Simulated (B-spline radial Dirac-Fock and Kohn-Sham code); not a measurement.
**EELS cross sections of the Hg O1 (5s) edge**

System: atomic mercury in the configuration 1s2 2s2 2p6 3s2 3p6 3d10 4s2 4p6 4d10 4f14 5s2 5p6 5d10 6s2. The computed values come from a B-spline atomic structure program: the first Born approximation with generalised oscillator strengths from a Dirac-Hartree-Slater potential (longitudinal and transverse terms; continuum final states only, so no white lines or fine structure). The edge is taken at 127.0 eV (tabulated value).

Input file task.json (cfg lists n, l and occupation; rrms is the nuclear radius in fm):

```json
{"items": [{
  "Z": 80,
  "q": 0,
  "cfg": [[1, 0, 2], [2, 0, 2], [2, 1, 6], [3, 0, 2], [3, 1, 6], [3, 2, 10], [4, 0, 2], [4, 1, 6], [4, 2, 10], [4, 3, 14], [5, 0, 2], [5, 1, 6], [5, 2, 10], [6, 0, 2]],
  "A": 202,
  "rrms": 5.4648,
  "do": "eels",
  "beams": [[60, 5], [80, 10], [80, 100], [100, 5], [100, 10], [120, 10], [120, 20], [120, 100], [200, 20], [200, 50], [300, 5], [300, 10], [300, 20], [300, 100]],
  "edges": {"O1": 127.0}
}]}
```

Launch: `python xray2_run.py task.json out`

Generalised oscillator strength df/dE of the whole subshell in 10⁻³ per eV, against momentum transfer:

| q (1/a₀) | 1 eV above | 30 eV above | 50 eV above | 200 eV above |
| --- | --- | --- | --- | --- |
| 0.0400 | 0.700 | 0.545 | 0.555 | 0.433 |
| 0.0527 | 0.702 | 0.546 | 0.555 | 0.433 |
| 0.0695 | 0.706 | 0.547 | 0.556 | 0.433 |
| 0.0916 | 0.714 | 0.550 | 0.557 | 0.433 |
| 0.121 | 0.726 | 0.554 | 0.559 | 0.433 |
| 0.159 | 0.748 | 0.562 | 0.562 | 0.433 |
| 0.210 | 0.787 | 0.577 | 0.567 | 0.433 |
| 0.277 | 0.855 | 0.604 | 0.578 | 0.433 |
| 0.365 | 0.976 | 0.657 | 0.600 | 0.434 |
| 0.481 | 1.19 | 0.763 | 0.648 | 0.434 |
| 0.634 | 1.58 | 0.989 | 0.758 | 0.435 |
| 0.836 | 2.26 | 1.48 | 1.02 | 0.438 |
| 1.10 | 3.41 | 2.54 | 1.67 | 0.443 |
| 1.45 | 5.08 | 4.62 | 3.15 | 0.465 |
| 1.91 | 6.63 | 7.71 | 5.97 | 0.573 |
| 2.52 | 6.35 | 9.76 | 9.08 | 1.13 |
| 3.33 | 3.45 | 7.23 | 8.29 | 3.29 |
| 4.39 | 0.691 | 2.14 | 3.04 | 6.18 |
| 5.78 | 0.0191 | 0.112 | 0.221 | 3.02 |
| 7.62 | 0.00208 | 0.00400 | 0.00475 | 0.223 |
| 10.0 | 0.00338 | 0.00373 | 0.00389 | 0.00504 |
| 13.2 | 0.00114 | 0.00395 | 0.00505 | 0.00889 |
| 17.5 | 1.54e-05 | 0.000291 | 0.000461 | 0.00115 |
| 23.0 | 2.32e-05 | 4.10e-05 | 5.26e-05 | 9.03e-05 |
| 30.3 | 9.30e-06 | 2.93e-05 | 4.02e-05 | 8.38e-05 |
| 40.0 | 2.40e-07 | 9.54e-07 | 1.27e-06 | 2.80e-06 |

As q goes to zero the values tend to the optical oscillator strength. At 200 eV above the edge the largest value on this grid is at q = 4.39 per a₀; a free electron at rest would take up the loss of 327 eV at q = 4.90 per a₀, where the Bethe ridge forms once the loss is well above the edge energy.
